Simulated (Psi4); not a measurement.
The Psi4 input:
```
memory 2 GB

molecule mol {
-1 2
  O     0.000000    0.000000    0.000000
}

set basis 6-31g*
set reference uks

energy('b3lyp')
print_variables()
```

Task: What does this run give for the total energy, number of basis functions, <S^2>?

Result: 
- total energy: -75.052728 Ha
- number of basis functions: 15
- <S^2>: 0.751

A gas-phase anion may not be bound at this level; its values then depend on the basis.

These values belong to the state on which the SCF converged, which isn't shown to be the lowest.
